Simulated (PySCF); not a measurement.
Al(H)2(Me)(MeCN) (C3H8AlN), SMILES CC#N.[CH3][AlH2] (of its parts, which are bonded in the computed structure), neutral, multiplicity 1.

Geometry: PBE-D3(BJ)/def2-SVP. The structure was generated by enumeration; whether it is a known compound was not checked.

Calculation: PBE-D3(BJ)/def2-SVP (PySCF).

Frequencies are harmonic and unscaled.

```tsv
mode	ν (cm⁻¹)	IR (km/mol)	moving atoms (share of kinetic energy)
1	3	0.2	H 96 %
2	60	1.4	C 52 %, H 26 %, N 18 %
3	86	0.1	H 52 %, N 30 %, C 16 %
4	122	0.0	H 71 %, N 16 %
5	186	2.8	C 37 %, N 31 %, H 21 %, Al 11 %
6	300	4.0	Al 53 %, C 27 %, N 11 %, H 9 %
7	368	12.0	H 52 %, C 37 %, N 8 %
8	386	11.3	H 75 %, C 15 %
9	395	2.1	C 47 %, N 31 %, H 21 %
10	513	17.1	H 73 %, N 19 %
11	554	24.4	H 69 %, C 24 %
12	608	50.3	C 36 %, H 34 %, Al 28 %
13	714	386.5	H 81 %, C 10 %, Al 9 %
14	716	76.3	H 75 %, C 19 %
15	743	206.0	H 93 %
16	967	0.3	C 51 %, N 30 %, H 19 %
17	991	5.9	H 65 %, C 34 %
18	992	5.6	H 65 %, C 34 %
19	1154	9.1	H 80 %, C 20 %
20	1329	1.4	H 76 %, C 24 %
21	1379	15.1	H 97 %
22	1379	14.9	H 97 %
23	1383	0.4	H 95 %
24	1383	0.3	H 95 %
25	1795	282.6	H 95 %
26	1809	146.3	H 98 %
27	2338	2.5	C 61 %, N 38 %
28	2954	13.7	H 97 %
29	2985	0.1	H 97 %
30	3045	12.2	H 91 %, C 9 %
31	3054	16.8	H 91 %, C 9 %
32	3085	3.9	H 90 %, C 10 %
33	3085	3.8	H 90 %, C 10 %
```
